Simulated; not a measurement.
Consider the formal exchange of groups at a Zn–C bond: `Cl[CH2][ZnH]` + `C=C` → `C=[CH][ZnH]` + `CCl`.

Program: an electronic-structure code. Geometries: PBE0-D4/def2-TZVP. ΔE: electronic, gas phase. CCSD(T)/CBS adds triple-zeta CCSD(T) − MP2 to the extrapolated MP2 energy (def2 sets, frozen cores). This one scheme is used for every species. Scalar relativity is left out up to krypton.

```csv
level,ΔE (eV)
CCSD/def2-TZVPP,-0.08
MP2/CBS(def2),-0.06
```

Question: What does CCSD(T)/CBS give? (An estimate is asked.)

Answer: Computed: -0.04 eV. The listed levels differ from it by -0.04, -0.02 eV.

Largest T1 diagnostic among the species: 0.015.

Leaving LDA and LC-ωPBE aside and taking each functional with its dispersion term where it has one, the values, not all of them listed here, spread over 0.03 eV, from PBE-QIDH to ωB97M-V. At CCSD(T), def2-SVP lies −0.05 eV from the extrapolated value and def2-TZVPP −0.04 eV.

Wall times of runs on species here: PBE0-D4/def2-TZVP vibrational analysis (4 runs), 12 to 89 s each. They ran on 2 threads of various AMD EPYC and Arm Neoverse processors (where recorded). Some shared hosts; development build.
